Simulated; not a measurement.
# Reading a saddle point

A first-order saddle point of C3H10Si, singlet, PBE0-D4/def2-TZVP, with one imaginary mode of 1201i cm⁻¹:

Si1  (-0.246, 1.607, 0.291)
C2  (1.045, -0.259, 0.428)
C3  (1.008, -1.171, -0.774)
H4  (1.009, 1.064, -0.347)
H5  (-0.010, 1.795, 1.752)
C6  (-1.826, 0.612, 0.018)
H7  (0.461, -0.641, 1.265)
H8  (2.054, -0.039, 0.778)
H9  (1.497, -2.126, -0.555)
H10  (1.518, -0.732, -1.636)
H11  (-0.018, -1.393, -1.075)
H12  (-1.919, -0.248, 0.688)
H13  (-2.687, 1.266, 0.184)
H14  (-1.886, 0.266, -1.016)
(Å)

Basis: def2-TZVPP and def2-QZVPP; cores frozen in the correlated methods. Extrapolation: Hartree–Fock as exp(−7.88 √X), correlation as X^−2.97.

Q: Which contacts change along the imaginary mode, and what lies on either side? (Judge from chemistry; the calculation decides.)

A: By the calculation: The step is C₃H₁₀Si (CC[SiH2]C) → CH₄Si ([CH3][SiH]) + C₂H₆ (CC), with the molecules in contact on both sides. Shortening one way: C2–H4; lengthening the same way: Si1–C2, Si1–H4.
```tsv
pair	one side (Å)	saddle (Å)	other side (Å)
C2–H4	2.75	1.53	1.12
Si1–C2	1.88	2.27	2.92
Si1–H4	1.49	1.51	2.08
```

Q: Which side is lower, and how far does the saddle lie above each? (Judge from chemistry; the value comes from the calculation.)

A: The calculation gives: The side with Si1–C2, Si1–H4 short is lower by 216.0 kJ/mol; the saddle lies 304.7 kJ/mol above it and 88.6 kJ/mol above the other (CCSD(T) at an estimated basis limit (MP2 extrapolated from triple and quadruple zeta, plus CCSD(T) − MP2 in triple zeta); electronic energies).

T1 diagnostic: at most 0.014. The restricted Hartree–Fock reference is unstable towards an unrestricted one at one or more of these structures.

Losses and insertions of silylenes and their heavier kin drive the gas-phase chemistry of silicon and germanium vapour deposition.

Labels in which every atom is bracketed show which atoms are joined, not bond orders.

For scale, one of the runs: CCSD(T)/def2-TZVPP, 275 basis functions, launched by `dft run in.yaml --threads 4 --pin off --events-out ev --progress --plain --max-ram 9574MiB`. Hardware: 4 CPU threads of an Arm Neoverse V2, shared host. Wall time 2.2 min; peak host memory 7.4 GiB.
